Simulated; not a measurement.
Reaction (redistribution): `[NH2][Y]([NH2])[NH2]` + `FB(F)Br` → `[NH2][Y]([NH2])[F]` + `NB(F)Br`

Program: an electronic-structure code. Geometries: PBE0-D4/def2-TZVP. ΔE: electronic, gas phase. CCSD(T)/CBS is the MP2 limit (def2-TZVPP, def2-QZVPP) plus CCSD(T) − MP2 in def2-TZVPP, frozen cores. DFT in def2-TZVPP. Elements past krypton have def2 core potentials. For Br, Y outer-core shells are correlated without core-valence functions, which leaves a few kJ/mol of doubt a bond. Scalar relativity is left out up to krypton. Each species was taken in one conformer, which may not be the lowest.

```json
{"level": "PBE-D4", "ΔE (kJ/mol)": "-127.6"}
{"level": "PBE0-D4", "ΔE (kJ/mol)": "-127.4"}
{"level": "r2SCAN0-D4", "ΔE (kJ/mol)": "-125.5"}
{"level": "BHLYP", "ΔE (kJ/mol)": "-127.0"}
```

Problem. What does CCSD(T)/CBS give? (An estimate is asked.)

Solution. The calculation gave: -122.2 kJ/mol. The listed levels differ from it by -5.4, -5.2, -3.3, -4.8 kJ/mol.

Problem. What do rigid-rotor, harmonic-oscillator terms from PBE0-D4/def2-TZVP frequencies (298.15 K, 1 bar) make of the CCSD(T)/CBS value? (Estimate.)

Solution. The calculation gave: ΔZPE = +6.7 kJ/mol, ΔH = -117.1 kJ/mol, ΔS = 6 J/(mol·K), ΔG = -118.9 kJ/mol.

Largest T1 diagnostic among the species: 0.013.

Leaving LDA and LC-ωPBE aside and taking each functional with its dispersion term where it has one, the values, not all of them listed here, spread over 7.8 kJ/mol, from CAM-B3LYP-D4 to B97M-V. In def2-TZVPP, CCSD(T) changes the Hartree–Fock value by +6.2 kJ/mol (the triples alone add +0.7 kJ/mol) and MP2 by +3.5 kJ/mol. At CCSD(T), def2-SVP lies −9.5 kJ/mol from the extrapolated value and def2-TZVPP +7.3 kJ/mol.

Wall-clock times of runs on species here (4 to 10 atoms): PBE-D4/def2-TZVPP single point (4 runs), 1.4 to 2.3 s each; B3LYP-D4/def2-TZVPP single point (4 runs), 2.3 to 3.5 s each; B97M-V/def2-TZVPP single point (4 runs), 4.3 to 8 s each; CCSD(T)/def2-TZVPP single point (4 runs), 11 s to 2.4 min each. They ran on 2 to 4 threads of Arm Neoverse N1 or Arm Neoverse V1 (where recorded). Some hosts were shared with other jobs. The program was a development build.
